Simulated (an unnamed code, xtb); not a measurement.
One start relaxed at several levels (xtb for GFN2-xTB, else the unnamed code in def2-TZVP; the unnamed code runs restricted): [H8NSi3]+ (intended: bonds 8 H–Si, 3 N–Si), reference geometry (rough xTB geometry).

```xyz
12

Si    -0.8358    -1.0690     1.2807
N     -0.0826    -0.1186     0.1366
Si     1.6188    -0.4407    -0.4552
Si    -0.9107     1.3294    -0.6184
H     -1.6484    -2.2039     0.8788
H     -0.7159    -0.7817     2.7029
H      1.4357    -0.9724    -1.7954
H      2.1092    -1.4271     0.5059
H      2.2900     0.8478    -0.3828
H     -0.1938     2.4812    -0.0891
H     -2.2720     1.2076    -0.1042
H     -0.7945     1.1474    -2.0600
```
Charge +1, spin multiplicity 1.

Bonds are judged by distance (1.2 times the sum of covalent radii, 1.32 for bridging hydrogen, 1.5 where pieces are held stiffly; atoms across a flat four-ring of two O, N, S or halogen bridges, and doubly bridged s-block atoms, are not joined).

```json
[
 {"level": "GFN2-xTB", "first stationary point": "minimum", "lowering from it (kcal/mol)": "0.0", "final structure": "same bonds", "point group": "C2", "N–Si bonds (Å)": "1.666 to 1.836", "Si–H bonds (Å)": "1.450 to 1.462", "lowest mode (cm⁻¹)": "28", "rough cost (core-s, shared machine)": "-"},
 {"level": "PBE", "first stationary point": "minimum", "lowering from it (kcal/mol)": "0.0", "final structure": "same bonds", "point group": "C2", "N–Si bonds (Å)": "1.652 to 1.832", "Si–H bonds (Å)": "1.481 to 1.488", "lowest mode (cm⁻¹)": "53", "rough cost (core-s, shared machine)": "300"},
 {"level": "PBE0", "first stationary point": "minimum", "lowering from it (kcal/mol)": "0.0", "final structure": "same bonds", "point group": "C2v", "N–Si bonds (Å)": "1.636 to 1.815", "Si–H bonds (Å)": "1.470 to 1.479", "lowest mode (cm⁻¹)": "48", "rough cost (core-s, shared machine)": "500"}
]
```

PBE0: Another start of this set ends 0.23 kcal/mol lower at this level (bonds 9 H–Si, 3 N–Si, 1 Si–Si; C1).
